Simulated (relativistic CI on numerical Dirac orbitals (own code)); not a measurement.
## Electric-dipole transitions in Cm XIII

Calculated at this level of theory: Dirac-Coulomb-Breit CI, separate exchange-only KLI orbitals for each configuration, model QED, unscaled Slater integrals (own radial code, finite nucleus).

Configuration list (outside the closed core [Xe] 4f14 5d10): 5f²6s²6p², 5f³6s²6p, 5f6s²6p³, 5f²6s6p³, 5f²6s²6p6d, 5f6s6p⁴, 5f⁴6s6p, 6s²6p³6d, 5f³6s²6d, 5f³6s6p², 5f6s²6p²6d, 6s²6p³7s, 5f³6s²7s, 5f²6s²6p6f, 5f6s²6p²5g, 5f³6p³, 5f6s²6p²7s, 5f²6s²6p7s, 6s²6p³5g, 6s²6p³6g, 6s²6p⁴, 6s6p⁵, 5f⁴6s², 5f⁵6s, 5f²6p⁴, 5f6p⁵, 5f6p⁴6d, 6s²6p²6d², 6s6p³6d², 6s²6p6d³, 6s²6p³7p, 6s6p⁴7p, 6s²6p³6f, 6s6p⁴6f, 6s²6p²6d7s, 6s6p³6d7s, 6s²6p6d²7s, 6s²6p²7s², 6s6p³7s², 6s²6p6d7s², 5f6s²6p7s², 5f6s²6d7s². Double excitations out of closed p, d and f shells are left out; levels of such configurations are missing from the list, as are those of other unlisted configurations, and high levels can miss mixing partners. Some configurations lack a partner that the ground configuration has and come out too high, among them 5f6s²6p²5g, 5f6s²6p²7s.

```csv
λ vac (Å),Lower,Upper,A (s⁻¹),E lower (cm⁻¹),E upper (cm⁻¹)
360.59,5f²6s²6p² ³H6 [6],5f³6s6p² ⁵I°7 [393],7.30e+06,30075,307397
482.16,5f³6s²6p ⁵K5 [21],5f³6s6p² ⁵I°6 [354],9.82e+06,90369,297769
495.29,5f³6s²6p ⁵K6 [24],5f³6s6p² ⁵I°7 [393],1.07e+08,105493,307397
506.85,5f³6s²6p ⁵K5 [21],5f³6s6p² ⁵I°5 [315],8.37e+08,90369,287665
520.09,5f³6s²6p ⁵K6 [24],5f³6s6p² ⁵I°6 [354],1.12e+09,105493,297769
523.64,5f³6s²6p ⁵K7 [27],5f³6s6p² ⁵I°7 [393],1.20e+09,116427,307397
526.98,5f³6s²6p ⁵G3 [28],5f³6s6p² ⁵F°3 [394],1.11e+09,117641,307401
528.03,5f³6s²6p ⁵G2 [26],5f³6s6p² ⁵F°2 [368],9.86e+08,111983,301367
531.15,5f³6s²6p ⁵I5 [25],5f³6s6p² ⁵I°6 [354],8.48e+08,109498,297769
532.00,5f³6s²6p ³D1 [29],5f³6s6p² ⁵G°2 [385],1.22e+08,118386,306354
533.90,5f³6s²6p ³D2 [31],5f³6s6p² ⁵F°3 [394],7.12e+08,120098,307401
536.90,5f³6s²6p ³D2 [31],5f³6s6p² ⁵G°2 [385],1.16e+08,120098,306354
536.94,5f³6s²6p ⁵G2 [26],5f³6s6p² ⁵F°1 [355],2.24e+09,111983,298223
537.85,5f³6s²6p ⁵H6 [34],5f³6s6p² ⁵I°7 [393],1.40e+09,121470,307397
538.24,5f³6s²6p ⁵H3 [32],5f³6s6p² ⁵G°2 [385],1.56e+09,120562,306354
543.93,5f³6s²6p ⁵P1 [35],5f³6s6p² ⁵G°2 [385],4.55e+07,122507,306354
544.29,5f³6s²6p ⁵G3 [28],5f³6s6p² ⁵F°2 [368],7.38e+08,117641,301367
545.94,5f³6s²6p ³H4 [23],5f³6s6p² ⁵I°5 [315],8.30e+08,104494,287665
546.50,5f³6s²6p ³D1 [29],5f³6s6p² ⁵F°2 [368],6.10e+08,118386,301367
556.40,5f³6s²6p ⁵G4 [37],5f³6s6p² ⁵F°3 [394],2.75e+08,127674,307401
557.00,5f³6s²6p ³F2 [38],5f³6s6p² ⁵F°3 [394],1.25e+08,127867,307401
558.46,5f³6s²6p ³F3 [39],5f³6s6p² ⁵F°3 [394],3.70e+07,128337,307401
559.10,5f³6s²6p ⁵P1 [35],5f³6s6p² ⁵F°2 [368],3.79e+07,122507,301367
560.26,5f³6s²6p ³F2 [38],5f³6s6p² ⁵G°2 [385],2.97e+08,127867,306354
561.27,5f³6s²6p ⁵I5 [25],5f³6s6p² ⁵I°5 [315],2.37e+08,109498,287665
563.19,5f³6s²6p ⁵H4 [41],5f³6s6p² ⁵F°3 [394],1.23e+08,129840,307401
565.45,5f³6s²6p ⁵H7 [42],5f³6s6p² ⁵I°7 [393],1.10e+07,130548,307397
565.73,5f³6s²6p ³H5 [33],5f³6s6p² ⁵I°6 [354],3.97e+08,121006,297769
567.22,5f³6s²6p ⁵H6 [34],5f³6s6p² ⁵I°6 [354],7.54e+07,121470,297769
568.13,5f³6s²6p ³H4 [23],5f³6s6p² ⁷K°4 [292],6.29e+08,104494,280510
572.25,5f³6s²6p ³D2 [45],5f³6s6p² ⁵F°3 [394],1.28e+08,132653,307401
574.90,5f³6s²6p ⁵G3 [46],5f³6s6p² ⁵F°3 [394],6.33e+07,133456,307401
578.37,5f³6s²6p ⁵G3 [46],5f³6s6p² ⁵G°2 [385],1.16e+08,133456,306354
587.00,5f³6s²6p ³F2 [38],5f³6s6p² ⁵F°1 [355],4.29e+07,127867,298223
587.32,5f³6s²6p ³I6 [50],5f³6s6p² ⁵I°7 [393],6.09e+07,137132,307397
588.87,5f³6s²6p ³K6 [51],5f³6s6p² ⁵I°7 [393],1.74e+07,137580,307397
592.72,5f³6s²6p ³D2 [45],5f³6s6p² ⁵F°2 [368],3.98e+07,132653,301367
594.55,5f³6s²6p ³H4 [30],5f³6s6p² ⁵I°5 [315],4.74e+07,119470,287665
595.55,5f³6s²6p ⁵G3 [46],5f³6s6p² ⁵F°2 [368],6.51e+07,133456,301367
597.54,5f³6s²6p ³D1 [43],5f³6s6p² ⁵F°1 [355],6.83e+07,130870,298223
600.03,5f³6s²6p ³H5 [33],5f³6s6p² ⁵I°5 [315],4.76e+07,121006,287665
603.97,5f³6s²6p ³D2 [45],5f³6s6p² ⁵F°1 [355],4.52e+07,132653,298223
686.64,5f²6s²6p² ⁵I4 [60],5f³6s6p² ⁵I°5 [315],1.35e+07,142028,287665
699.35,5f²6s²6p² ³H6 [102],5f³6s6p² ⁵I°7 [393],1.59e+07,164406,307397
784.82,5f²6s²6p² ³H4 [94],5f³6s6p² ⁵I°5 [315],1.84e+07,160248,287665
```

Terms are leading LS components. Brackets give the number of a level in order of energy, since labels repeat. The list gives strong lines, with weight on those to low levels, without lines whose two gauges differ by over a factor of 2.5, among the lowest 400 of 9040 levels, so that lines to higher ones, which can be the strongest, are missing. Levels whose partners in the same complex of configurations lie outside the list can be far off, and so can their lines. Rates are taken at the computed energies, electric ones in the length gauge.

At this charge transitions that keep the count of f electrons are usually good to a few per cent. Terms inside the open d or f shell come out 10 to 20 % too wide with unscaled integrals. Levels and lines within the n = 5 or 6 shells can be off by up to 10 % or somewhat more, and those that change n by about 2 %, since core polarisation is missing. Levels that differ in their count of f electrons can be misplaced by several ten thousand cm⁻¹, since the correlation energy of f electrons is missing or only estimated; rates across such gaps can be off by orders of magnitude.

LS names give the leading component of a level, which can be under half, so a name can repeat, a term be missing and a line seem to break the LS rules.

Time and hardware: the run behind this took 9 s of wall time on one thread of Intel Xeon 6975P-C (Granite Rapids). The host was shared with other jobs.
